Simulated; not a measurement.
The rubidium ion Rb3+, 34 electrons, occupied as [Ar] 3d10 4s2 4p3 4d1 (not the ground configuration). Method: scalar-relativistic Kohn-Sham, BP86, spin-polarised, spherical densities, point nucleus; open shells are filled with parallel spins first (spin-orbit coupling, left out, can overturn this in heavy ions); computed with a radial shooting solver on a logarithmic mesh with Libxc functionals.

Local quantities along the radius. ELF = 1/(1 + alpha^2) is the electron localisation function; alpha = (tau - tau_W)/tau_unif compares the Pauli kinetic energy density with that of the uniform gas (summed over spins); r v_xc is r times the local exchange-correlation potential of spin up (hartree bohr). tau is taken from the large components.

r (bohr)    ELF    alpha    r v_xc
0.001362  1.000  0.01998  -0.09300
0.001787  1.000  0.01996   -0.1044
0.002346  1.000  0.02041   -0.1199
0.003104  1.000  0.02147   -0.1409
0.004074  0.999  0.02328   -0.1671
0.005348  0.999  0.02621   -0.1996
0.007019  0.999  0.03093   -0.2391
0.009213  0.999  0.03869   -0.2855
0.01219   0.997  0.05264   -0.3394
0.016     0.994  0.07812   -0.3950
0.021     0.983   0.1303   -0.4489
0.02757   0.942   0.2483   -0.4944
0.03618   0.781   0.5299   -0.5253
0.0475    0.453    1.098   -0.5418
0.06284   0.299    1.533   -0.5600
0.08249   0.454    1.096   -0.6639
0.1083    0.714   0.6328   -0.8072
0.1421    0.778   0.5335   -0.8853
0.1865    0.561   0.8838   -0.8698
0.2468    0.262    1.676   -0.8224
0.324     0.464    1.075   -0.9943
0.4252    0.748   0.5811    -1.165
0.5582    0.752   0.5745    -1.159
0.7326    0.464    1.075   -0.9919
0.9694    0.214    1.914   -0.8650
1.272     0.585   0.8417    -1.020
1.67      0.769   0.5479    -1.028
2.192     0.523   0.9543   -0.8635
2.877     0.127    2.619   -0.6082
3.807     0.013    8.792   -0.3411
4.997     0.001    35.21   -0.2390
6.559     0.000    245.1   -0.1851

On this mesh the ELF has minima near r = 0.063, 0.25, 0.97 bohr, which separate the shells, and maxima near 0.14 (0.78), 0.49 (0.78), 1.7 (0.77).

Run time: the run behind this took 0.23 s (wall time) on one thread of Intel Xeon Platinum 8375C. The host was shared with other jobs, which can slow a run.
